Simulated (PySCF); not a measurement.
# Spinor energies of Es(71+) (einsteinium, charge +71)

Start: [Ar] 3d10. Calculated with PySCF 2.14 in an uncontracted even-tempered set (15 s from 26 bohr⁻², ratio 2.8; 13 p from 34 bohr⁻², ratio 2.8; 8 d from 34 bohr⁻², ratio 2.8; 3 f from 120 bohr⁻², ratio 3): generalised Hartree-Fock with the X2C-1e Hamiltonian and a Gaussian nucleus; one run each with spin-orbit coupling (SO) switched off, then screened by Boettger's factors.

```json
{"spinor shell": "1s1/2", "electrons": "2", "ε, spin-free (eV)": "-144291.2", "ε, screened SO (eV)": "-144172.4", "weight of nominal j (screened SO)": "1.000", "rms radius, screened SO (bohr)": "0.0136"}
{"spinor shell": "2s1/2", "electrons": "2", "ε, spin-free (eV)": "-31817.6", "ε, screened SO (eV)": "-31782.2", "weight of nominal j (screened SO)": "1.000", "rms radius, screened SO (bohr)": "0.0551"}
{"spinor shell": "2p1/2", "electrons": "2", "ε, spin-free (eV)": "-26711.6", "ε, screened SO (eV)": "-30895.8", "weight of nominal j (screened SO)": "1.000", "rms radius, screened SO (bohr)": "0.0458"}
{"spinor shell": "2p3/2", "electrons": "4", "ε, spin-free (eV)": "-26711.6", "ε, screened SO (eV)": "-25320.2", "weight of nominal j (screened SO)": "1.000", "rms radius, screened SO (bohr)": "0.0562"}
{"spinor shell": "3s1/2", "electrons": "2", "ε, spin-free (eV)": "-11594.5", "ε, screened SO (eV)": "-11584.8", "weight of nominal j (screened SO)": "1.000", "rms radius, screened SO (bohr)": "0.139"}
{"spinor shell": "3p1/2", "electrons": "2", "ε, spin-free (eV)": "-10158.9", "ε, screened SO (eV)": "-11195.3", "weight of nominal j (screened SO)": "1.000", "rms radius, screened SO (bohr)": "0.131"}
{"spinor shell": "3p3/2", "electrons": "4", "ε, spin-free (eV)": "-10158.9", "ε, screened SO (eV)": "-9802.6", "weight of nominal j (screened SO)": "1.000", "rms radius, screened SO (bohr)": "0.151"}
{"spinor shell": "3d3/2", "electrons": "4", "ε, spin-free (eV)": "-9077.6", "ε, screened SO (eV)": "-9241.3", "weight of nominal j (screened SO)": "1.000", "rms radius, screened SO (bohr)": "0.129"}
{"spinor shell": "3d5/2", "electrons": "6", "ε, spin-free (eV)": "-9077.6", "ε, screened SO (eV)": "-8967.6", "weight of nominal j (screened SO)": "1.000", "rms radius, screened SO (bohr)": "0.133"}
```

```
   quantity     spin-free   screened SO
E (hartree)  -28965.18834  -29101.26046
        M_J             0             0
       ⟨J²⟩         0.000         0.000
       ⟨L²⟩         0.000         0.245
       ⟨S²⟩         0.000         0.245
```

Breit and QED terms are absent; they matter most for the inner s and p1/2 levels.

Densities and radii are taken from the X2C orbitals without a picture-change correction, which distorts them close to the nucleus.

Without spin-orbit coupling the j labels of p, d and f shells carry no meaning; the spin-free column gives the mean over the occupied spinors of each nl shell.
